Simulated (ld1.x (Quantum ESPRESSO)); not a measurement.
# LDA (PZ) RRKJ dataset for Mn (Z = 25), scalar-relativistic all-electron reference.

Input for ld1.x (Quantum ESPRESSO) 7.5:

```
&input
   title='Mn', zed=25., rel=1, dft='PZ', iswitch=3,
   config='[Ar] 3d5 4s1.75 4p0',
   nld=3, rlderiv=2.40, eminld=-6.0, emaxld=5.0, deld=0.02
 /
 &inputp
   pseudotype=2, tm=.false., rho0=0.01, lloc=-1, rcloc=1.80,
   nlcc=.false.,
   file_pseudopw='Mn.UPF', file_wfcaegen='ae.wfc', file_wfcncgen='nc.wfc', file_beta='beta', file_chi='chi'
 /
3
4S  1  0   1.75   0.00  2.20  2.20  0.0
3P  2  1   6.00   0.00  1.15  1.15  0.0
3D  3  2   5.00   0.00  1.20  1.20  0.0
 &test
   configts(1)='3p6 3d5 4s1.75 4p0'
 /
```

Command:

```bash
ld1.x < Mn.in > Mn.out
```

Resulting log (shortened: banner, matrices, multipoles, cross overlaps and the repeated all-electron block are left out):

```
Program LD1 v.7.5
     --------------------------- All-electron run ----------------------------

     Mn
     scalar relativistic calculation

     atomic number is 25.00
     dft =PZ   lsd =0 sic =0 latt =0  beta=0.20 tr2=1.0E-14
     Exchange-correlation= PZ
                           (   1   1   0   0   0   0   0)
     mesh =1187 r(mesh) = 100.09544 a.u. xmin = -7.00 dx = 0.01250
     1 Ry =  13.60569312 eV, c = 137.03599908

     n l     nl                  e(Ry)          e(Ha)          e(eV)
     1 0     1S 1( 2.00)      -471.6090      -235.8045     -6416.5677
     2 0     2S 1( 2.00)       -54.6915       -27.3458      -744.1160
     2 1     2P 1( 6.00)       -46.4279       -23.2139      -631.6836
     3 0     3S 1( 2.00)        -6.4190        -3.2095       -87.3344
     3 1     3P 1( 6.00)        -4.1467        -2.0734       -56.4193
     3 2     3D 1( 5.00)        -0.6557        -0.3279        -8.9215
     4 0     4S 1( 1.75)        -0.5086        -0.2543        -6.9204
     4 1     4P 1( 0.00)        -0.2089        -0.1044        -2.8417

     final scf error:  1.4E-15 reached in  30 iterations

     Etot =   -2312.163886 Ry,   -1156.081943 Ha,  -31458.592277 eV

     Ekin =    2336.558897 Ry,    1168.279448 Ha,   31790.503310 eV
     Encl =   -5520.636048 Ry,   -2760.318024 Ha,  -75112.079910 eV
     Eh   =     971.264060 Ry,     485.632030 Ha,   13214.720749 eV
     Exc  =     -99.350795 Ry,     -49.675397 Ha,   -1351.736426 eV

     normalization and overlap integrals

     s(1S/1S) =  1.000000  <r> =   0.0610  <r2> =    0.0050  r(max) =   0.0400
     s(2S/2S) =  1.000000  <r> =   0.2801  <r2> =    0.0927  r(max) =   0.2331
     s(2P/2P) =  1.000000  <r> =   0.2474  <r2> =    0.0753  r(max) =   0.1885
     s(3S/3S) =  1.000000  <r> =   0.8533  <r2> =    0.8415  r(max) =   0.7361
     s(3P/3P) =  1.000000  <r> =   0.9055  <r2> =    0.9686  r(max) =   0.7547
     s(3D/3D) =  1.000000  <r> =   1.2143  <r2> =    1.9836  r(max) =   0.7547
     s(4S/4S) =  1.000000  <r> =   2.9851  <r2> =   10.2941  r(max) =   2.4440
     s(4P/4P) =  1.000000  <r> =   4.0520  <r2> =   19.2926  r(max) =   3.2176

     ------------------------ End of All-electron run ------------------------

     --------------------- Generating NC pseudopotential ---------------------

      Generating local potential from pseudized AE potential:
      Matching radius rcloc =   1.8000

      Local pseudo, rcloc= 1.788 Estimated cut-off energy=     7.62 Ry

      Wfc   4S  rcut= 2.184  Estimated cut-off energy=        8.94 Ry
      Using 4 Bessel functions for this wfc, rho(0) = 0.010
      This function has    0 nodes for 0 < r <    2.184

      Wfc   3P  rcut= 1.140  Estimated cut-off energy=      138.00 Ry
      This function has    0 nodes for 0 < r <    1.140

      Wfc   3D  rcut= 1.199  Estimated cut-off energy=      161.85 Ry
      This function has    0 nodes for 0 < r <    1.199

     ------------------- End of pseudopotential generation -------------------

     Computing logarithmic derivative in   2.39862
     Computing logarithmic derivative in   2.39862
     Computing the partial wave expansion
     R is outside the sphere for l=    0 j= 0.00
     R is outside the sphere for l=    1 j= 0.00
     R is outside the sphere for l=    2 j= 0.00

     ---------------------- Testing the pseudopotential ----------------------

     Mn
     scalar relativistic calculation

     atomic number is 25.00   valence charge is 13.00
     dft =PZ   lsd =0 sic =0 latt =0  beta=0.20 tr2=1.0E-14
     mesh =1187 r(mesh) = 100.09544 xmin = -7.00 dx = 0.01250

     n l     nl             e AE (Ry)        e PS (Ry)    De AE-PS (Ry)
     2 1     3P   1( 6.00)       -4.14674       -4.14674       -0.00000
     3 2     3D   1( 5.00)       -0.65572       -0.65572        0.00000
     1 0     4S   1( 1.75)       -0.50864       -0.50864        0.00000
     3 1     4P   1( 0.00)       -0.20886       -0.20256       -0.00630  !

     eps = 3.1E-15  iter =  4

     Etot =   -2312.163886 Ry,   -1156.081943 Ha,  -31458.592277 eV
     Etotps =  -145.692564 Ry,     -72.846282 Ha,   -1982.248321 eV

     Ekin =      94.939008 Ry,      47.469504 Ha,    1291.711014 eV
     Encl =    -288.690226 Ry,    -144.345113 Ha,   -3927.830617 eV
     Ehrt =     122.035732 Ry,      61.017866 Ha,    1660.380720 eV
     Ecxc =     -17.194718 Ry,      -8.597359 Ha,    -233.946057 eV
     Epseu=     -56.782361 Ry,     -28.391181 Ha,    -772.563380 eV

     ---------------------- End of pseudopotential test ----------------------
```

Note: ghost state, extra bound levels that the all-electron valence spectrum of the same l lacks: s at -2.66 eV. A true bound ghost makes a file unfit for plane-wave use.

Generation and configuration tests took about 1.9 s on one core of a shared server CPU.
